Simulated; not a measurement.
The numbers below are computed, except where a source is named.
All-electron atom: Rn3+ in [Hg] 6p3. Code: a radial shooting solver on a logarithmic mesh with Libxc functionals. Model: scalar-relativistic Kohn-Sham, PBE, spin-polarised, spherical densities, point nucleus; open shells are filled with parallel spins first.

Normalised radial functions P(r) = r R(r), r in bohr:

r            5p up  5p down    5d up
0.0006572   0.0019   0.0019   0.0000
0.0009345   0.0034   0.0034   0.0000
0.001339    0.0060   0.0060   0.0000
0.001905    0.0107   0.0107   0.0001
0.00273     0.0190   0.0190   0.0002
0.003882    0.0332   0.0332   0.0006
0.005564    0.0578   0.0578   0.0015
0.007911    0.0968   0.0968   0.0039
0.01134     0.1572   0.1572   0.0097
0.01612     0.2361   0.2362   0.0233
0.02311     0.3201   0.3202   0.0538
0.03286     0.3561   0.3562   0.1131
0.0471      0.2590   0.2590   0.2154
0.06697    -0.0276  -0.0276   0.3402
0.09599    -0.3980  -0.3981   0.4048
0.1365     -0.4548  -0.4550   0.2518
0.1956      0.0900   0.0900  -0.1828
0.2782      0.6904   0.6906  -0.5659
0.3987      0.3530   0.3530  -0.3698
0.5669     -0.7418  -0.7421   0.4036
0.8126     -1.2832  -1.2840   1.0498
1.155      -0.8368  -0.8372   0.9917
1.656      -0.2548  -0.2517   0.5174
2.355      -0.0354  -0.0339   0.1540
3.375      -0.0016  -0.0015   0.0206
4.799      0.0000  0.0000   0.0010
6.879      0.0000  0.0000   0.0000

5p up: eigenvalue -159.09 eV, 3 radial nodes at r = 0.0652, 0.187, 0.450 bohr, <r> = 0.870 bohr, 90 % of the charge inside 1.25 bohr. 5p down: eigenvalue -158.85 eV, 3 radial nodes at r = 0.0652, 0.187, 0.450 bohr, <r> = 0.869 bohr, 90 % of the charge inside 1.24 bohr. 5d up: eigenvalue -77.486 eV, 2 radial nodes at r = 0.171, 0.480 bohr, <r> = 1.07 bohr, 90 % of the charge inside 1.59 bohr.

Cost: the calculation behind this took 0.78 s of wall time on one thread (processor not recorded).
